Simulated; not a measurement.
The aim was a calculation of CF3O3S (SMILES O=S(=O)([O-])C(F)(F)F), charge -1, singlet, at a GFN2-xTB geometry (the triflate anion in the gas phase) with HF/3-21G.

Input for the program:
Input:
```yaml
crystal:
  periodic: [false, false, false]
  atoms:
    - {symbol: O, position_ang: [2.71666914, -0.60270876, 2.21312533]}
    - {symbol: S, position_ang: [1.74530462, -0.06786683, -0.28439713]}
    - {symbol: O, position_ang: [2.27083554, 2.43473790, -1.24772996]}
    - {symbol: O, position_ang: [1.95605789, -2.10203221, -2.09684786]}
    - {symbol: C, position_ang: [-1.75541945, 0.06826016, 0.28604535]}
    - {symbol: F, position_ang: [-2.38625374, 1.87458212, 1.95264314]}
    - {symbol: F, position_ang: [-2.66309308, -2.11539746, 1.20586448]}
    - {symbol: F, position_ang: [-3.05519294, 0.55596344, -1.83787406]}
basis:
  gaussian:
    orbitals: 3-21G.json
hamiltonian:
  xc: hf
total_charge: -1
```
The basis file holds 3-21G in the JSON format of the Basis Set Exchange.

The log (banner, timings and long lists left out):

```
Functional definition: HF
790 factors; integrals over basis functions are off by at most 1.5e-4 eV
mean field evaluation 1: about -25855.2361 eV, gradient 9.6e1 eV
mean field evaluation 2: about -25855.3687 eV, gradient 9.7e1 eV
mean field evaluation 4: about -25866.8094 eV, gradient 1.0e2 eV
mean field evaluation 8: about -25907.0402 eV, gradient 7.1e0 eV
mean field evaluation 16: about -25907.4506 eV, gradient 3.8e-1 eV
mean field evaluation 32: about -25907.5048 eV, gradient 7.8e-6 eV
mean field evaluation 64: about -25906.3688 eV, gradient 9.9e0 eV
mean field evaluation 96: about -25907.4493 eV, gradient 5.3e-1 eV
mean field evaluation 128: about -25907.4349 eV, gradient 3.9e-1 eV
mean field evaluation 160: about -25907.2135 eV, gradient 1.9e0 eV
mean field evaluation 192: about -25906.6081 eV, gradient 1.8e0 eV
mean field evaluation 224: about -25903.8273 eV, gradient 5.6e0 eV
mean field evaluation 256: about -25895.9012 eV, gradient 1.5e1 eV
mean field evaluation 288: about -25881.1302 eV, gradient 1.9e1 eV
mean field evaluation 320: about -25870.2947 eV, gradient 7.3e1 eV
mean field evaluation 352: about -25863.4403 eV, gradient 9.5e1 eV
mean field evaluation 384: about -25874.8991 eV, gradient 6.4e1 eV
mean field evaluation 416: about -25905.8940 eV, gradient 1.2e0 eV
mean field evaluation 448: about -25893.8079 eV, gradient 3.5e1 eV
mean field evaluation 480: about -25900.0682 eV, gradient 2.5e1 eV
mean field evaluation 512: about -25907.6046 eV, gradient 1.9e-1 eV
mean field evaluation 544: about -25907.6037 eV, gradient 2.2e-2 eV
mean field evaluation 576: about -25907.6038 eV, gradient 2.0e-2 eV
mean field evaluation 608: about -25907.0266 eV, gradient 3.7e0 eV
mean field evaluation 640: about -25907.2786 eV, gradient 7.0e-1 eV
mean field evaluation 672: about -25907.3681 eV, gradient 3.4e0 eV
mean field evaluation 704: about -25895.3603 eV, gradient 6.4e1 eV
mean field evaluation 736: about -25907.4414 eV, gradient 4.4e-1 eV
mean field evaluation 768: about -25867.2520 eV, gradient 8.9e1 eV
mean field evaluation 800: about -25884.4243 eV, gradient 2.2e1 eV
mean field evaluation 832: about -25904.7809 eV, gradient 1.2e1 eV
mean field -25907.61238047 eV, -952.0871941719 hartree, gradient 7.4e-6 eV, S^2 0.000000; 3 other end points of the search recorded, 0 dependent functions left out
reference -25907.61238047 eV, -952.0871941719 hartree; 37, 37 occupied and 39, 39 virtual orbitals, 790 factors
Total energy: -25907.61238047 eV, -952.0871941719 hartree
```

Find the mistake and give the fix.

Coordinates in bohr were typed under position_ang. The run ends without an error, but with the wrong result: -952.08719 Eh against -953.03143 Eh for the correct input (592.5 kcal/mol). Mend: convert them to ångström.
Input:
```diff
   atoms:
-    - {symbol: O, position_ang: [2.71666914, -0.60270876, 2.21312533]}
-    - {symbol: S, position_ang: [1.74530462, -0.06786683, -0.28439713]}
-    - {symbol: O, position_ang: [2.27083554, 2.43473790, -1.24772996]}
-    - {symbol: O, position_ang: [1.95605789, -2.10203221, -2.09684786]}
-    - {symbol: C, position_ang: [-1.75541945, 0.06826016, 0.28604535]}
-    - {symbol: F, position_ang: [-2.38625374, 1.87458212, 1.95264314]}
-    - {symbol: F, position_ang: [-2.66309308, -2.11539746, 1.20586448]}
-    - {symbol: F, position_ang: [-3.05519294, 0.55596344, -1.83787406]}
+    - {symbol: O, position_ang: [1.43759940, -0.31893974, 1.17113549]}
+    - {symbol: S, position_ang: [0.92357543, -0.03591358, -0.15049648]}
+    - {symbol: O, position_ang: [1.20167442, 1.28840781, -0.66027026]}
+    - {symbol: O, position_ang: [1.03510126, -1.11234754, -1.10960410]}
+    - {symbol: C, position_ang: [-0.92892797, 0.03612172, 0.15136868]}
+    - {symbol: F, position_ang: [-1.26275110, 0.99198614, 1.03329425]}
+    - {symbol: F, position_ang: [-1.40924817, -1.11942013, 0.63811600]}
+    - {symbol: F, position_ang: [-1.61673848, 0.29420318, -0.97256107]}
 basis:
```
